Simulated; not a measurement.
Reactions of Ge6H14 (`[GeH3][GeH2][GeH2][GeH2][GeH2][GeH3]`).

Isolated molecules relaxed with PBE0-D4/def2-TZVP; ΔE leaves out vibrations. CBS: MP2 limit from def2 TZ/QZ plus the TZ coupled-cluster correction, frozen cores. This one scheme is used for every species. Functionals use def2-TZVPP. B3LYP here is the variant with VWN-RPA as its local correlation; programs differ in this. def2 core potentials past Kr. For Ge, Se, Te outer-core shells are correlated without core-valence functions, which leaves a few kJ/mol of doubt a bond. Scalar relativity is left out up to krypton. Each species was taken in one conformer, which may not be the lowest.

| reaction | HF/CBS(def2) (eV) | B3LYP-D4 (eV) | ωB97M-V (eV) | CCSD(T)/CBS(def2) (eV) |
| --- | --- | --- | --- | --- |
| `[GeH3][GeH2][GeH2][GeH2][GeH2][GeH3]` + `N[SiH](F)Cl` → `F[SiH](Cl)[NH][GeH3]` + `[GeH3][GeH2][GeH2][GeH2][GeH3]` | 0.07 | 0.35 | 0.32 | 0.32 |
| `[GeH3][GeH2][GeH2][GeH2][GeH2][GeH3]` + `[SiH3][GeH2][SiH3]` → `[SiH3][GeH2][SiH2][GeH2][GeH3]` + `[GeH3][GeH2][GeH2][GeH3]` | 0.14 | 0.19 | 0.19 | 0.18 |
| `[GeH3][GeH2][GeH2][GeH2][GeH2][GeH3]` + `N=CO` → `N=[C](O)[GeH3]` + `[GeH3][GeH2][GeH2][GeH2][GeH3]` | 0.53 | 0.65 | 0.62 | 0.64 |
| `[GeH3][GeH2][GeH2][GeH2][GeH2][GeH3]` + `N[SiH](O)F` → `O[SiH](F)[NH][GeH3]` + `[GeH3][GeH2][GeH2][GeH2][GeH3]` | 0.09 | 0.37 | 0.34 | 0.35 |
| `[GeH3][GeH2][GeH2][GeH2][GeH2][GeH3]` + H₂Te → `[GeH3][TeH]` + `[GeH3][GeH2][GeH2][GeH2][GeH3]` | -0.46 | -0.22 | -0.23 | -0.24 |
| `[GeH3][GeH2][GeH2][GeH2][GeH2][GeH3]` + `O[SiH](F)F` → `F[SiH](F)[O][GeH3]` + `[GeH3][GeH2][GeH2][GeH2][GeH3]` | -0.39 | 0.00 | 0.00 | 0.03 |
| `[GeH3][GeH2][GeH2][GeH2][GeH2][GeH3]` + `[OH][GeH3]` → `[GeH3][O][GeH3]` + `[GeH3][GeH2][GeH2][GeH2][GeH3]` | -0.24 | 0.12 | 0.11 | 0.12 |
| `[GeH3][GeH2][GeH2][GeH2][GeH2][GeH3]` + `[SiH3][GeH3]` → `[SiH3][GeH2][GeH2][GeH3]` + `[GeH3][GeH2][GeH2][GeH3]` | -0.08 | 0.08 | 0.07 | 0.07 |
| `[GeH3][GeH2][GeH2][GeH2][GeH2][GeH3]` + `[GeH3][SeH]` → `[GeH3][Se][GeH3]` + `[GeH3][GeH2][GeH2][GeH2][GeH3]` | -0.41 | -0.20 | -0.22 | -0.22 |

Largest T1 diagnostic: 0.014, for `N=CO`.

Wall-clock times of runs on species here (3 to 20 atoms): PBE0-D4/def2-TZVPP single point (21 runs), 0.25 to 13 s each on 2 to 11 threads, plus one NVIDIA H100 GPU for 5 of the runs; PBE0-D4/def2-TZVP vibrational analysis (16 runs), 1.5 s to 3.6 min each on 2 to 4 threads, plus one NVIDIA H100 GPU for 3 of the runs. They ran on various AMD EPYC, Arm Neoverse and Intel Xeon processors (where recorded). Some hosts and some GPUs were shared, and the program was a development build.
